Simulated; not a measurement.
Th2+, configuration [Rn] 5f1 6d1 (the NIST ground configuration).

All-electron calculation, scalar-relativistic Kohn-Sham, BLYP, spin-polarised, spherical densities, point nucleus; open shells are filled with parallel spins first (spin-orbit coupling, left out, can overturn this in heavy ions). Program: a radial shooting solver on a logarithmic mesh with Libxc functionals.

Energy parts (eV):
part                       energy
total                  -719691.85
kinetic                 839953.12
electron-nucleus      -1815186.72
Hartree                 267910.82
exchange-correlation    -12369.06

Orbitals (lengths in bohr, moments of r in powers of bohr; <r^-3> diverges for s and p1/2):
orbital  occ.  eigenvalue (eV)      <r^2>  <r^-3>
1s down     1        -110081.9  0.0002779       -
1s up       1        -110081.9  0.0002779       -
2s up       1        -20419.60   0.004166       -
2s down     1        -20419.59   0.004166       -
2p up       3        -17080.60   0.003689   43330
2p down     3        -17080.59   0.003689   43330
3s up       1        -5123.494    0.02669       -
3s down     1        -5123.423    0.02669       -
3p up       3        -4191.787    0.02843   10420
3p down     3        -4191.713    0.02843   10420
3d up       5        -3358.469    0.02364    1180
3d down     5        -3358.407    0.02364    1180
4s up       1        -1293.962     0.1240       -
4s down     1        -1293.904     0.1240       -
4p up       3        -989.5210     0.1443    2705
4p down     3        -989.4715     0.1443    2705
4d up       5        -674.6005     0.1582   277.6
4d down     5        -674.5462     0.1582   277.6
4f up       7        -337.3805     0.1611   61.15
4f down     7        -337.3012     0.1610   61.15
5s up       1        -291.4946     0.5435       -
5s down     1        -291.2193     0.5431       -
5p up       3        -198.8638     0.6931   617.8
5p down     3        -198.5027     0.6923   618.9
5d up       5         -99.5091     0.9891   50.53
5d down     5         -99.0415     0.9870   50.67
6s up       1         -56.1096      2.680       -
6s down     1         -55.3863      2.672       -
6p up       3         -34.1058      4.054   98.83
6p down     3         -33.3058      4.052   99.30
6d up       1         -13.9906      9.389   4.442
5f up       1         -13.8180      3.443   4.014
6d down     0         -13.2886      9.757   4.276
5f down     0         -13.1205      3.459   4.053

The highest occupied level is 5f up at -13.818 eV. Summed over all electrons, <r^2> = 63.07 bohr^2, which gives a Langevin (diamagnetic) susceptibility term of -50 x 10^-6 cm^3/mol. The density falls to 0.001 e/bohr^3 at r = 4.15 bohr.

Timing: the calculation behind this needed 0.4 s on one thread (processor not recorded).
